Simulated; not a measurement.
Values are calculated unless marked as measured or tabulated.
Ionisation of Ac+, [Rn] 7s2, to Ac2+, [Rn] 7s1, under several functionals. Dirac Kohn-Sham, spin-unpolarised, spherical densities, finite nucleus; a radial shooting solver on a logarithmic mesh with Libxc functionals.

| functional | E(Ac+) (hartree) | Exc (hartree) | IE (eV) | -e(HOMO) (eV) | <r> HOMO (bohr) | IE error (eV) |
|---|---|---|---|---|---|---|
| PW91 | -25775.4488 | -452.3399 | 11.956 | 9.302 | 3.937 | +0.206 |
| Wu-Cohen GGA | -25771.7354 | -448.5940 | 11.937 | 9.309 | 3.917 | +0.187 |
| AM05 | -25760.7190 | -437.4824 | 11.884 | 9.224 | 3.931 | +0.134 |
| RPBE | -25773.9399 | -450.8126 | 11.789 | 9.168 | 3.960 | +0.039 |

NIST Atomic Spectra Database: 11.75 eV (semi-empirical). Closest: RPBE. The Delta-SCF values span 0.17 eV, the total energies 14.73 hartree. The highest occupied level is 7s1/2. Spin polarisation and multiplet splitting are left out, so open shells lie too high by an amount that depends on their filling.

Beside tabulated values, note that spin-unpolarised runs miss the spin-polarisation part of the exchange energy of open shells.

Time and hardware: 8 timed runs behind this took 0.16 to 0.17 s of wall time each (median 0.17 s), on one thread (processor not recorded).
